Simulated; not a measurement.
Series: M@E16 Frank-Kasper cages with 68 valence electrons. Isolated molecules, 0 K electronic values unless said otherwise. Each species was relaxed from one start; no search for lower structures was made at this level. Multiplicities of some members were assumed. In the def2 sets, heavy atoms carry core potentials.

Computed with B3LYP-D3(BJ)/def2-SVPD // PBE-D3(BJ)/def2-SVP. B3LYP has the VWN-RPA correlation part, as in Gaussian.

| species | HOMO–LUMO gap (eV) | coordination number | LUMO (eV) |
|---|---|---|---|
| Hf@Si16 (Hf@Si16) | 3.32 | 16 | -3.17 |
| Nb@Si16+ (Nb@Si16+) | 3.50 | 16 | -6.54 |
| Ta@Si16+ | 3.50 | 16 | -6.53 |
| Sc@Ge16- (Sc@Ge16-) | – | 16 | – |
